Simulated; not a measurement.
Reaction (formal hydrolysis of a Ge–N bond): `O=C=[N][Ge]([Cl])([Cl])[Cl]` + H₂O → `[OH][Ge]([Cl])([Cl])[Cl]` + `N=C=O`

Computed with an electronic-structure code on PBE0-D4/def2-TZVP structures; ΔE is electronic, products minus reactants. CCSD(T)/CBS is the MP2 limit (def2-TZVPP, def2-QZVPP) plus CCSD(T) − MP2 in def2-TZVPP, frozen cores. This one scheme is used for every species. Functionals use def2-TZVPP. B3LYP here is the variant with VWN-RPA as its local correlation; programs differ in this. HSE06 is defined as in plane-wave codes. For Ge outer-core shells are correlated without core-valence functions, which leaves a few kJ/mol of doubt a bond. Scalar relativity is left out up to krypton. Each species was taken in one conformer, which may not be the lowest.

```
             level  ΔE (kJ/mol)  difference from CCSD(T)/CBS
         r2SCAN-D4         -3.4                        -10.9
          B3LYP-D4          1.7                         -5.8
          BHLYP-D4          6.2                         -1.3
           ωB97X-V          0.7                         -6.8
           ωB97M-V          1.2                         -6.3
            revPBE         -6.2                        -13.7
              PBE0         -0.4                         -7.9
             HSE06         -0.3                         -7.8
             BHLYP          0.3                         -7.2
RPA@PBE/def2-TZVPP          5.7                         -1.8
  CCSD(T)/def2-SVP          2.5                         -5.0
     HF/def2-TZVPP          5.6                         -1.9
   CCSD/def2-TZVPP          6.8                         -0.7
    MP2/def2-QZVPP         11.0                          3.5
SCS-MP2/def2-QZVPP          8.4                          0.9
    CCSD/CBS(def2)          7.5                          0.0
       CCSD(T)/CBS          7.5                            0
```

Largest T1 diagnostic among the species: 0.018.

From PBE to PBE0 (25 % exact exchange), in def2-TZVPP and without D4, ΔE moves by +5.9 kJ/mol. At CCSD(T), def2-SVP lies −5.0 kJ/mol from the extrapolated value and def2-TZVPP −0.7 kJ/mol. The D4 term adds +6.5 kJ/mol with B3LYP and +4.0 kJ/mol with PBE0; it sums over pairs of atoms, weighted by their polarisabilities, and B3LYP, whose exchange is more repulsive, gets the larger term.

CCSD(T)/CBS has its own doubt, a few kJ/mol and more with outer-core shells, so smaller differences from it don't rank the levels.

Wall times of runs on species here (3 to 7 atoms): PBE0-D4/def2-TZVPP single point (4 runs), 0.2 to 7 s each on 2 to 4 threads; BHLYP-D4/def2-TZVPP single point (4 runs), 0.25 to 7.5 s each on 2 to 4 threads; B97M-V/def2-TZVPP single point (4 runs), 0.55 to 12 s each on 2 to 4 threads; wB97M-V/def2-TZVPP single point (4 runs), 0.55 to 20 s each on 2 to 4 threads; MP2/def2-QZVPP single point (2 runs), 17 to 33 s each on 4 threads; CCSD(T)/def2-TZVPP single point (4 runs), 0.3 s to 8.4 min each on 2 to 4 threads. They ran on Arm Neoverse V1 or Arm Neoverse V2 (where recorded). Some hosts were shared with other jobs. The program was a development build.
